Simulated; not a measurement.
Neutral astatine, configuration [Hg] 6p5 (the NIST ground configuration). All-electron calculation, scalar-relativistic Kohn-Sham, exchange-only LDA, spin-polarised, spherical densities, point nucleus; open shells are filled with parallel spins first (spin-orbit coupling, left out, can overturn this in heavy ions). Program: a radial shooting solver on a logarithmic mesh with Libxc functionals.

Normalised radial functions P(r) = r R(r), r in bohr:

r	5d up	6s up
0.002013	0.0001	0.0658
0.002728	0.0002	0.0772
0.003697	0.0005	0.0877
0.005011	0.0011	0.0951
0.006845	0.0024	0.0956
0.009277	0.0054	0.0842
0.01257	0.0116	0.0556
0.01704	0.0245	0.0066
0.02309	0.0497	-0.0586
0.0313	0.0954	-0.1217
0.04276	0.1718	-0.1466
0.05795	0.2722	-0.0903
0.07853	0.3663	0.0494
0.1064	0.3768	0.1882
0.1442	0.2074	0.1720
0.1971	-0.1631	-0.0652
0.2671	-0.5089	-0.2847
0.362	-0.4971	-0.1599
0.4906	0.0025	0.2514
0.6648	0.6854	0.4348
0.9083	1.0653	0.0467
1.231	0.9379	-0.5570
1.668	0.5563	-0.8423
2.261	0.2264	-0.6867
3.064	0.0606	-0.3580
4.186	0.0091	-0.1151
5.673	0.0007	-0.0223
7.689	0.0000	-0.0022

5d up: eigenvalue -38.362 eV, 2 radial nodes at r = 0.174, 0.490 bohr, <r> = 1.13 bohr, 90 % of the charge inside 1.68 bohr. 6s up: eigenvalue -18.703 eV, 5 radial nodes at r = 0.0176, 0.0714, 0.184, 0.411, 0.930 bohr, <r> = 1.96 bohr, 90 % of the charge inside 2.84 bohr.

Time and hardware: the calculation behind this took 3.8 s (wall time) on one thread (processor not recorded).
